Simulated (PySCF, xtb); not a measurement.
B(Cl)(Br)(Et) (C2H5BBrCl), SMILES CCB(Cl)Br. One conformer was computed; it need not be the lowest.

Harmonic wavenumbers (cm⁻¹) from xtb 6.7.1 with GFN2-xTB at its own minimum, in rising order: 48, 147, 195, 209, 303, 341, 499, 722, 766, 949, 983, 1061, 1095, 1224, 1307, 1420, 1453, 1504, 1504, 2915, 2945, 3038, 3039, 3046.

Problem. What does B3LYP-D3(BJ)/def2-SVP (PySCF) give at its own minimum? (The exact figures need the calculation; the answer reports its results.)

Solution. 33, 169, 209, 222, 312, 371, 521, 701, 859, 953, 978, 1063, 1090, 1246, 1329, 1396, 1408, 1474, 1476, 3010, 3036, 3038, 3116, 3119. Paired by order, the mean absolute difference is 32 cm⁻¹ and the zero-point energies are 43.9 and 44.5 kcal/mol.
